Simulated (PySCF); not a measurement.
Species: C₂H₉GeNOSi.
InChI=1S/C2H9GeNOSi/c1-4-2-6-5-3/h2H,6H2,1,3H3/b4-2-

Torsions of this conformer, `[CH3:1]/[N:2]=[CH:3]\[SiH2:4][O:5][GeH3:6]`: N2–C3–Si4–O5 -178°, C3–Si4–O5–Ge6 70°.

The closed-shell ground state was solved at several levels (PySCF, density fitting, gas phase). One conformer (not necessarily the lowest) at the PBE0-D3(BJ)/def2-SVP geometry, without solvent, vibrations or thermal averaging. Relativistic effects, spin–orbit coupling among them, are left out although an element past zinc is present.

```csv
level,basis functions,total energy (Eh),HOMO (eV),LUMO (eV),gap (eV),dipole (D)
HF/pcSseg-1,178,-2574.3170,-10.28,3.05,13.33,1.72
wB97X-D/def2-SVPD,217,-2577.6091,-8.68,0.87,9.55,1.55
```

**Question.** Estimate the row for PBE0/pcSseg-1, a basis of 178 functions; the other rows only guide the guess.

**Answer.** Total energy -2577.2310 Eh, HOMO -6.77 eV, LUMO -0.81 eV, gap 5.96 eV, dipole 1.43 D.

**Question.** Over all these levels, which gives the widest orbital gap and which the narrowest?

**Answer.** HF/pcSseg-1 (Hartree–Fock, all exact exchange) has the widest, 13.33 eV, and PBE0/pcSseg-1 (global hybrid, 25 % exact exchange) the narrowest, 5.96 eV. The two share the basis. From the narrowest to the widest the HOMO moves by -3.51 eV and the LUMO by +3.86 eV.

**Question.** How far do the dipole and the HOMO energy spread over the levels?

**Answer.** The dipole runs from 1.43 to 1.72 D (mean 1.57 D) and the HOMO from -10.28 to -6.77 eV.

wB97X-D is run here without its empirical dispersion term; that term would change no orbital, density or response property at a fixed geometry.

Wall times with 15 atoms in the input: HF/pcSseg-1 NMR shielding, 7.8 s; PBE0/pcSseg-1 NMR shielding, 21 s; TDDFT wB97X-D/def2-SVPD, 58 s. They ran on one thread of AMD EPYC 9R45. Each time covers all that its run computed. The hosts were shared with other jobs, which can slow a run.
